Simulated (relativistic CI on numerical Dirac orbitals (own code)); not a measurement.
**Judd-Ofelt analysis for No⁶⁺**

Calculated at this level of theory: Dirac-Coulomb-Breit CI, orbitals from a KLI potential per configuration, QED by a radiative potential, valence Slater integrals scaled by 0.85 (own radial code, finite nucleus).

Configuration 5f¹⁰ alone, in intermediate coupling. Take Ω₂ = 4.53, Ω₄ = 1.06, Ω₆ = 1.14 (10⁻²⁰ cm²) and refractive index n = 1.7 as given. A_ED = 64π⁴e²ν³ n(n² + 2)²/[27h(2J + 1)] Σ Ω_λ |U^λ|², in Gaussian units with ν in cm⁻¹, and A_MD is n³ times the free-ion magnetic-dipole rate; a dash marks a rate that is forbidden or under 2 % of the level's free-ion decay.

Emitting level ³F4 at 23711 cm⁻¹ (radiative decay alone: multiphonon quenching in a host is left out, and the level can lie too high or too low):

| To | ν (cm⁻¹) | U² squared | U⁴ squared | U⁶ squared | Free-ion A(M1) (s⁻¹) |
| --- | --- | --- | --- | --- | --- |
| ⁵I8 | 23711 | 0.0000 | 0.5829 | 0.4310 | - |
| ³G5 | 9797 | 0.7465 | 0.0064 | 0.4600 | 0.151 |
| ³D2 | 7089 | 0.1423 | 0.5782 | 0.1017 | - |
| ⁵I7 | 6886 | 0.0000 | 0.0610 | 0.0043 | - |
| ³H6 | 5025 | 0.1156 | 0.0409 | 0.0882 | - |

Q: Give the rates, branching ratios and the radiative lifetime.

A: The rates are:

| To | λ (nm) | A_ED (s⁻¹) | A_MD (s⁻¹) | β (%) |
| --- | --- | --- | --- | --- |
| ⁵I8 | 422 | 5370 | 0 | 77.6 |
| ³G5 | 1021 | 1340 | 0.741 | 19.3 |
| ³D2 | 1411 | 178 | 0 | 2.6 |
| ⁵I7 | 1452 | 8.25 | 0 | 0.1 |
| ³H6 | 1990 | 30.8 | 0 | 0.4 |

τ_rad = 1.44e-04 s. Computed level positions enter as ν³, so measured ones would change the rates. For the strongest line (422 nm) and an assumed effective width Δλ = 5.3 nm (300 cm⁻¹), the Füchtbauer-Ladenburg formula σ = λ⁴A/(8πcn²Δλ) gives a peak emission cross-section of 1.5 × 10⁻²⁰ cm². The line to ³G5 has a large U² element and is therefore hypersensitive to the surroundings through Ω₂.

Cost: the calculation behind this needed 0.17 s on one thread (processor not recorded).
